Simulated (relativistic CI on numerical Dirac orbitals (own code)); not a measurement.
**Electric-dipole transitions in Rn X**

Computed by Dirac-Coulomb-Breit CI, orbitals from a KLI potential per configuration, QED by a radiative potential, unscaled Slater integrals (own radial code, finite nucleus).

Configuration list (outside the closed core [Kr] 4d10 4f14): 5s²5p⁶5d⁹, 5s²5p⁶5d⁸6s, 5s²5p⁶5d⁸5f, 5s²5p⁵5d¹⁰, 5s²5p⁶5d⁸6p, 5s²5p⁶5d⁸5g, 5s²5p⁶5d⁷6s6p, 5s²5p⁶5d⁷5f6s, 5s²5p⁶5d⁸6d, 5s5p⁶5d¹⁰, 5s²5p⁵5d⁹5f, 5s²5p⁶5d⁸7s, 5s²5p⁶5d⁸7p, 5s²5p⁶5d⁸6f, 5s²5p⁵5d⁹5g, 5s²5p⁵5d⁹6s, 5s²5p⁶5d⁸8p, 5s²5p⁶5d⁷5g6p, 5s²5p⁶5d⁸7f, 5s5p⁶5d⁹5f, 5s²5p⁶5d⁸8f, 5s²5p⁵5d⁹6d, 5s²5p⁵5d⁹7s, 5s5p⁶5d⁸6s6p, 5s²5p⁶5d⁷6s², 5s²5p⁶5d⁶5f6s², 5s²5p⁶5d⁶6s²6p, 5s²5p⁶5d⁶5g6s², 5s²5p⁶5d⁶6s²6d. Double excitations out of closed p, d and f shells are left out; levels of such configurations are missing from the list, as are those of other unlisted configurations, and high levels can miss mixing partners.

```csv
λ vac (Å),Lower,Upper,A (s⁻¹),gf,Branching (%)
126.14,5s²5p⁶5d⁹ ²D5/2 [1],5s²5p⁶5d⁸5f ²P°3/2 [230],5.22e+11,4.98e+00,43.1
128.79,5s²5p⁶5d⁹ ²D5/2 [1],5s²5p⁶5d⁸5f ²D°3/2 [212],7.67e+11,7.63e+00,57.0
132.52,5s²5p⁶5d⁹ ²D3/2 [2],5s²5p⁶5d⁸5f ²P°3/2 [230],6.90e+11,7.26e+00,56.9
132.58,5s²5p⁶5d⁹ ²D5/2 [1],5s²5p⁶5d⁸5f ²F°7/2 [188],1.37e+12,2.88e+01,100.0
132.62,5s²5p⁶5d⁹ ²D3/2 [2],5s²5p⁶5d⁸5f ²F°5/2 [229],1.37e+12,2.16e+01,99.8
133.40,5s²5p⁶5d⁹ ²D5/2 [1],5s²5p⁶5d⁸5f ²D°5/2 [179],1.34e+12,2.15e+01,99.9
135.45,5s²5p⁶5d⁹ ²D3/2 [2],5s²5p⁶5d⁸5f ²D°3/2 [212],5.77e+11,6.35e+00,42.9
146.01,5s²5p⁶5d⁹ ²D3/2 [2],5s²5p⁶5d⁸5f ²P°1/2 [159],5.73e+11,3.66e+00,100.0
186.76,5s²5p⁶5d⁸6s ⁴F9/2 [3],5s²5p⁶5d⁷6s6p ⁴D°7/2 [293],4.60e+10,1.92e+00,86.5
194.26,5s²5p⁶5d⁹ ²D5/2 [1],5s²5p⁶5d⁸6p ²F°7/2 [34],3.51e+10,1.59e+00,81.4
385.41,5s²5p⁶5d⁸6p ⁴G°7/2 [24],5s²5p⁶5d⁸6d ⁴H9/2 [173],2.79e+10,6.21e+00,81.7
387.55,5s²5p⁶5d⁸6p ²H°9/2 [29],5s²5p⁶5d⁸6d ²I11/2 [196],3.12e+10,8.44e+00,85.3
389.18,5s²5p⁶5d⁸6p ²G°9/2 [20],5s²5p⁶5d⁸6d ²H11/2 [144],2.86e+10,7.80e+00,86.1
483.62,5s²5p⁶5d⁸6p ⁴G°11/2 [32],5s²5p⁶5d⁸6d ⁴H13/2 [151],2.31e+10,1.13e+01,90.7
484.41,5s²5p⁶5d⁸6p ²H°11/2 [51],5s²5p⁶5d⁸6d ²I13/2 [206],2.29e+10,1.13e+01,90.4
484.96,5s²5p⁶5d⁸6p ⁴G°9/2 [42],5s²5p⁶5d⁸6d ⁴H11/2 [181],2.28e+10,9.64e+00,90.8
505.20,5s²5p⁶5d⁸6s ⁴F9/2 [3],5s²5p⁶5d⁸6p ⁴F°9/2 [33],5.78e+09,2.21e+00,63.7
521.62,5s²5p⁶5d⁸6s ⁴F9/2 [3],5s²5p⁶5d⁸6p ⁴G°11/2 [32],9.14e+09,4.48e+00,100.0
528.81,5s²5p⁶5d⁸6s ⁴F7/2 [8],5s²5p⁶5d⁸6p ⁴G°9/2 [42],8.34e+09,3.50e+00,93.5
538.99,5s²5p⁶5d⁸6s ²G9/2 [13],5s²5p⁶5d⁸6p ²H°11/2 [51],8.31e+09,4.34e+00,99.7
```

Terms are leading LS components. Brackets give the number of a level in order of energy, since labels repeat. The list gives strong lines, with weight on those to low levels, without lines whose two gauges differ by over a factor of 2.5, among the lowest 400 of 4390 levels, so that lines to higher ones, which can be the strongest, are missing. Levels whose partners in the same complex of configurations lie outside the list can be far off, and so can their lines. Rates are taken at the computed energies, electric ones in the length gauge.

At this charge transitions that keep the count of f electrons are usually good to a few per cent. Terms inside the open d or f shell come out 10 to 20 % too wide with unscaled integrals. Levels and lines within the n = 5 or 6 shells can be off by up to 10 % or somewhat more, and those that change n by about 2 %, since core polarisation is missing. Levels that differ in their count of f electrons can be misplaced by several ten thousand cm⁻¹, since the correlation energy of f electrons is missing or only estimated; rates across such gaps can be off by orders of magnitude.

LS names give the leading component of a level, which can be under half, so a name can repeat, a term be missing and a line seem to break the LS rules.

Cost: the run behind this needed 5 s on one thread of Intel Xeon 6975P-C (Granite Rapids). The host was shared with other jobs.
